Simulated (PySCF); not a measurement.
Input for PySCF:
```python
from pyscf import gto, scf, cc

mol = gto.Mole()
mol.atom = '''
    C     0.031253    1.181916   -0.338547
    O     0.244578    0.109335    0.472470
    C    -0.155948   -1.132882   -0.040575
    H     0.251414    2.121788    0.125724
    H    -0.688309    1.107007   -1.134827
    H     0.026173   -1.870495    0.739352
    H    -1.220492   -1.130349   -0.301951
    H     0.422761   -1.396837   -0.933325
'''
mol.basis = '6-31g*'
mol.charge = 0
mol.spin = 1
mol.verbose = 4
mol.build()

mf = scf.UHF(mol)
mf.kernel()

mycc = cc.CCSD(mf)
mycc.level_shift = 0.2
mycc.kernel()
print('E(CCSD) = %.10f' % mycc.e_tot)
```

Question: Predict the coupled-cluster correlation energy (without the perturbative part) from CCSD/6-31G* (PySCF).

Answer: -0.4512 Eh

Question: Predict the SCF-reference <S^2> from CCSD/6-31G*.

Answer: 0.760

Question: Predict the MP2 correlation energy from CCSD/6-31G*.

Answer: -0.4173 Eh

Question: Give the number of basis functions at the level CCSD/6-31G*.

Answer: 52

Question: Give the nuclear repulsion energy at the level CCSD/6-31G*.

Answer: 77.5474 Eh

These values belong to the state on which the SCF converged, which isn't shown to be the lowest.
